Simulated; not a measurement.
Total energies of `N=C=C[SiH2][SiH3]`.

| atom | x (Å) | y (Å) | z (Å) |
| --- | --- | --- | --- |
| N1 | -2.949 | 1.205 | -0.491 |
| C2 | -2.086 | 0.606 | 0.120 |
| C3 | -1.114 | -0.083 | 0.658 |
| Si4 | 0.649 | 0.463 | 0.492 |
| Si5 | 1.893 | -1.124 | -0.700 |
| H6 | -3.439 | 1.952 | -0.009 |
| H7 | -1.374 | -0.993 | 1.189 |
| H8 | 0.665 | 1.771 | -0.217 |
| H9 | 1.264 | 0.647 | 1.837 |
| H10 | 1.372 | -1.253 | -2.088 |
| H11 | 1.789 | -2.451 | -0.032 |
| H12 | 3.330 | -0.740 | -0.760 |

The species carries charge 0 and has multiplicity 1. The geometry is a stationary point of PBE0-D4/def2-TZVP. It is one conformer, not always the lowest. Basis def2-TZVPP.

RPA on PBE orbitals: Hartree–Fock energy of these orbitals -712.08699 Eh, correlation -1.31706 Eh (frozen core).

```tsv
functional	energy without D4 (Eh)	D4 term (kJ/mol)
r2SCAN	-714.05138	-6.6
PBE0	-713.77484	-22.1
```

**Question.** Give the same for LDA (SPW92), PBE, revPBE, BLYP, B97M-V, B3LYP, r2SCANh, r2SCAN0, HSE06 (plane-wave form), BHLYP, CAM-B3LYP, LC-ωPBE, ωB97X-V, ωB97M-V, B2PLYP, PBE-QIDH. (Best estimate.)

**Answer.** The calculation gave: 
```csv
functional,energy without D4 (Eh),D4 term (kJ/mol)
LDA (SPW92),-710.65746,–
PBE,-713.70964,-25.8
revPBE,-714.02800,-73.4
BLYP,-714.12588,-55.7
B97M-V,-714.03171,–
B3LYP,-714.23379,-41.6
r2SCANh,-714.03976,-7.1
r2SCAN0,-714.02361,-7.8
HSE06 (plane-wave form),-713.75405,-20.8
BHLYP,-714.09850,-33.1
CAM-B3LYP,-714.12117,-22.7
LC-ωPBE,-713.90132,–
ωB97X-V,-714.04721,–
ωB97M-V,-714.07266,–
B2PLYP,-713.82372,–
PBE-QIDH,-713.57770,–
```

B3LYP takes the VWN-RPA correlation (the form of Gaussian; ORCA's B3LYP/G). HSE06 is the plane-wave form, built on full-range PBE exchange. The double hybrids freeze the cores in their second-order part.

LC-ωPBE has ω = 0.4 bohr⁻¹.

Wall-clock times of runs on this molecule (12 atoms): PBE0-D4/def2-TZVPP single point, 1.9 s; LC-wPBE/def2-TZVPP single point, 2 s; B97M-V/def2-TZVPP single point, 4.3 s; wB97M-V/def2-TZVPP single point, 6.5 s; PBE0-D4/def2-TZVP relaxation, 38 s; PBE0-D4/def2-TZVP vibrational analysis, 99 s. They ran on 4 threads of Intel Xeon 6975P-C. The hosts were shared, so the times are rough. The program was a development build.
